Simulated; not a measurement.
Reactions of `C=[CH][AlH][NH2]`.

Computed with an electronic-structure code on PBE0-D4/def2-TZVP structures; ΔE is electronic, products minus reactants. CBS: MP2 limit from def2 TZ/QZ plus the TZ coupled-cluster correction, frozen cores. This one scheme is used for every species. For Se outer-core shells are correlated without core-valence functions, which leaves a few kJ/mol of doubt a bond. Scalar relativity is left out up to krypton. Each species was taken in one conformer, which may not be the lowest.

(1) Order these by ΔE at CCSD(T)/CBS, lowest first. (Best estimate.)
A. `C=[CH][AlH][NH2]` + HCl → `C=[CH][AlH][Cl]` + NH₃
B. `C=[CH][AlH][NH2]` + `N=O` → `C=CN=O` + `[NH2][AlH2]`
C. `C=[CH][AlH][NH2]` + `N=C[SeH]` → `C=C/N=C\[SeH]` + `[NH2][AlH2]`
D. `C=[CH][AlH][NH2]` + `[NH2][Al]([OH])[SiH2]Cl` → `C=[CH][AlH][SiH2]Cl` + `[NH2][Al]([NH2])[OH]`
E. `C=[CH][AlH][NH2]` → `[NH2][Al]1[CH2][CH2]1`
F. `C=[CH][AlH][NH2]` + `C[SiH3]` → `C=[CH][AlH][CH2][SiH3]` + NH₃
G. `C=[CH][AlH][NH2]` + H₂O → `[NH2][AlH][OH]` + `C=C`

Largest T1 diagnostic: 0.015, for `C=CN=O`.

Results:

(1) G (-130.8 kJ/mol), A (-78.4 kJ/mol), B (+7.2 kJ/mol), D (+16.0 kJ/mol), C (+31.6 kJ/mol), F (+81.1 kJ/mol), E (+89.9 kJ/mol).

Wall-clock times of runs on species here (2 to 14 atoms): PBE0-D4/def2-TZVP relaxation (18 runs), 0.65 s to 1.9 min each; PBE0-D4/def2-TZVP vibrational analysis (14 runs), 0.8 s to 2.7 min each. They ran on 2 to 4 threads of various AMD EPYC, Arm Neoverse and Intel Xeon processors (where recorded). Some hosts were shared with other jobs. The program was a development build.
